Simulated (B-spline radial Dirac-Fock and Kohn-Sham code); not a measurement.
# Scattering functions of Lr³⁷⁺

System: lawrencium as Lr³⁷⁺ in the configuration [Kr] 4d10 4f14 5s2 5p4.

These are calculated numbers from a B-spline atomic structure program; the model is Dirac-Fock orbitals of the configuration average with a finite nucleus. f₀ is the Fourier transform of the spherical electron density, S the Waller-Hartree incoherent function, and s = sin θ/λ.

```tsv
s (Å⁻¹)	f₀	S
0	66.000	0.000
0.05	65.904	0.082
0.1	65.617	0.326
0.15	65.145	0.723
0.2	64.494	1.261
0.25	63.675	1.924
0.3	62.699	2.693
0.35	61.582	3.551
0.4	60.339	4.476
0.45	58.987	5.452
0.5	57.542	6.462
0.6	54.448	8.537
0.7	51.192	10.621
0.8	47.891	12.668
0.9	44.645	14.652
1	41.526	16.558
1.1	38.581	18.375
1.2	35.841	20.096
1.4	31.003	23.258
1.6	26.989	26.092
1.8	23.706	28.678
2	21.051	31.082
2.5	16.541	36.535
3	13.968	41.287
3.5	12.204	45.177
4	10.670	48.195
5	7.993	52.426
6	6.201	55.350
```

f₀ starts at the number of electrons, 66, and has fallen to half at s ≈ 1.32 Å⁻¹. The sum of ⟨r²⟩ over the electrons is 5.218 bohr².
